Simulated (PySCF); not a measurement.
## Structure from NMR data

The spectra below were simulated for a compound C$_{6}$H$_{11}$NOSi.

1H NMR (400 MHz, computed): δ 7.29 (d, 1H), 5.91 (t, 1H), 5.16 (m, 1H), 4.96 (m, 2H), 3.42 (s, 2H), 2.46 (s, 3H), 0.61 (br s, 1H).

13C{1H} NMR (computed): δ 171.6 (C), 161.3 (CH), 98.9 (CH), 92.7 (CH), 59.1 (CH2), 36.3 (CH3).

Equivalent nuclei averaged, one conformer, non-relativistic, gas phase. GFN2-xTB geometry; σ from GIAO-PBE0/pcSseg-1; PySCF.

Chemical shifts δ = σref − σ; 1H (σref 31.72), 13C (σref 186.93) against TMS, all at this level.

Question: Choose the structure that fits.
A. NCCC1=C[SiH2]C=CO1
B. C=CNC(=O)[C@H]1CC[SiH2]1
C. CNCC1=C[SiH2]C=CO1
D. CCCO[SiH2]/C=C/C#N
E. C[SiH2]OC/C=C/CC#N

Answer: C. 

1. The formula gives 3 degrees of unsaturation (1 ring in the answer).
2. 6 carbon signals for 6 carbons: no two carbons are equivalent.
3. Carbon types of the structure: 1 × C, 3 × CH, 1 × CH2, 1 × CH3, leaving 3 H on heteroatoms.
4. δC 171.6, 161.3: alkene carbon bearing oxygen; an sp2 carbon further deshielded by the attached heteroatom.
5. δC 98.9, 92.7: β carbon of an enol-ether or enamine type C=C; the O or N lone pair pushes π density onto this β carbon and shields it.
6. δC 59.1: allylic sp3 CH2 bonded to N; deshielded by the electronegative neighbour.
7. δH 7.29: hydrogen on an alkene carbon bearing oxygen; olefinic region.
8. δH 5.91, 5.16: hydrogen on a β carbon of an enol-ether or enamine type C=C; attached to an sp2 carbon and in the plane of the double bond.

The others: C=CNC(=O)[C@H]1CC[SiH2]1 would give 10 signals for carbon-bound and other non-exchanging H, not 6; NCCC1=C[SiH2]C=CO1 has carbons computed at 171.7, 161.4, 97.7, 93.5, 54.1, 50.1, with a different DEPT pattern; C[SiH2]OC/C=C/CC#N has carbons computed at 144.5, 129.3, 121.4, 69.6, 22.9, -2.7, with a different DEPT pattern; CCCO[SiH2]/C=C/C#N has carbons computed at 159.1, 124.5, 122.7, 70.2, 30.3, 11.0, with a different DEPT pattern.

OH/NH shifts are gas-phase values; hydrogen bonding in solution moves them, usually downfield. Shifts are as computed. Against solution values, carbons near 30 ppm lie about +3 ppm off and those near 130 ppm about +5 ppm. Of 1211 compounds with measured shifts, 218 miss one by over three times the rms of a fit or turn the order of signals round; such compounds aren't used in these exercises. No couplings were computed; multiplicities are counted from neighbouring protons, with m where these are inequivalent, close in shift, in a saturated or five-membered ring or joined by F or P, and br s for small geminal =CH2 splittings.

Timing: 5 timed runs behind this (PBE0/pcSseg-1 NMR shielding; inputs of 20 atoms) took 23 to 47 s of wall time each (median 33 s), on one thread of various AMD EPYC, Arm Neoverse and Intel Xeon processors. The hosts were shared with other jobs, which can slow a run.
